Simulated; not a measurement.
Computed with an electronic-structure code on PBE0-D4/def2-TZVP structures; ΔE is electronic, products minus reactants. CCSD(T)/CBS adds triple-zeta CCSD(T) − MP2 to the extrapolated MP2 energy (def2 sets, frozen cores). This one scheme is used for every species. DFT in def2-TZVPP. B3LYP here is the variant with VWN-RPA as its local correlation; programs differ in this. For Ge outer-core shells are correlated without core-valence functions, which leaves a few kJ/mol of doubt a bond. Scalar relativity is left out up to krypton. One conformer a species, not always the lowest.

Reaction (germylene formation by 1,1-elimination): `C[N](C)[GeH]([OH])[N](C)C` → `C[N](C)[Ge][N](C)C` + H₂O

| level | ΔE (kcal/mol) |
| --- | --- |
| B3LYP-D4 | 16.2 |
| PBE | 14.1 |
| B3LYP | 14.1 |
| CCSD/CBS(def2) | 20.4 |

**Question.** What does CCSD(T)/CBS give? (Best estimate.)

**Answer.** The calculation gave: +19.7 kcal/mol. The listed levels differ from it by -3.5, -5.6, -5.6, 0.7 kcal/mol.

Largest T1 diagnostic among the species: 0.014.

From r2SCAN to r2SCAN0 (25 % exact exchange), in def2-TZVPP and without D4, ΔE moves by +2.7 kcal/mol. Leaving LDA and LC-ωPBE aside and taking each functional with its dispersion term where it has one, the values, not all of them listed here, spread over 13.9 kcal/mol, from BLYP-D4 to PBE-QIDH. LDA lies +7.7 kcal/mol from PBE without D4. The D4 term adds +2.2 kcal/mol with B3LYP and +1.3 kcal/mol with PBE0; it sums over pairs of atoms, weighted by their polarisabilities, and B3LYP, whose exchange is more repulsive, gets the larger term.

CCSD(T)/CBS has its own doubt, a few kJ/mol and more with outer-core shells, so smaller differences from it don't rank the levels.

Wall times of runs on species here (3 to 22 atoms): PBE0-D4/def2-TZVP vibrational analysis, 0.8 s on 2 threads; CCSD(T)/def2-TZVPP single point (3 runs), 0.3 to 26 s each on 2 to 6 threads, plus one NVIDIA H100 GPU for 2 of the runs. The processor was AMD EPYC 7R13 (where recorded). Some hosts and some GPUs were shared, and the program was a development build.
